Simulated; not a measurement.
The radium ion Ra6+, 82 electrons, occupied as [Hg] 6p2. All-electron calculation, scalar-relativistic Kohn-Sham, PBE, spin-polarised, spherical densities, finite nucleus; open shells are filled with parallel spins first (spin-orbit coupling, left out, can overturn this in heavy ions); Fermi nuclear charge, rms radius 5.7211 fm. Program: a radial shooting solver on a logarithmic mesh with Libxc functionals.

Normalised radial functions P(r) = r R(r), r in bohr:

```
   r/bohr * 5d down, o 6s down, + 6p up (the largest magnitude, 1.17, reaches the edge; | marks zero, & curves that meet)
0.0007654                             &o
 0.001021                             &o
 0.001373                             & o
 0.001831                             & o
 0.002461                             & o
 0.003283                             &  o
 0.004413                             &  o
 0.005934                             *+ o
 0.007914                             *+ o
  0.01064                             * &
  0.01419                             *o+
  0.01908                            o|* +
  0.02545                          o  | * +
  0.03421                         o   |  *+
    0.046                         o   |  + *
  0.06135                            o+       *
  0.08249                          +  |  o      *
     0.11                        +    |     o  *
   0.1479                         +   |   &
   0.1973                       *  o  | +
   0.2652               *    o        |      +
   0.3566                 *        o  |    +
   0.4756                        +    | *      o
   0.6395                  +          |           o      *
   0.8529                       +     o                          *
    1.147            o                |        +            *
    1.529       o                     |           *       +
    2.056              o              |   *             +
    2.765                       o     |*       +
    3.687                            o*  +
    4.957                             &
```

5d down: eigenvalue -133.34 eV, 2 radial nodes at r = 0.166, 0.460 bohr, <r> = 0.981 bohr, 90 % of the charge inside 1.43 bohr. 6s down: eigenvalue -93.685 eV, 5 radial nodes at r = 0.0166, 0.0678, 0.174, 0.386, 0.853 bohr, <r> = 1.57 bohr, 90 % of the charge inside 2.21 bohr. 6p up: eigenvalue -73.986 eV, 4 radial nodes at r = 0.0631, 0.180, 0.418, 0.968 bohr, <r> = 1.84 bohr, 90 % of the charge inside 2.58 bohr.

Time and hardware: the calculation behind this took 0.32 s of wall time on one thread (processor not recorded).
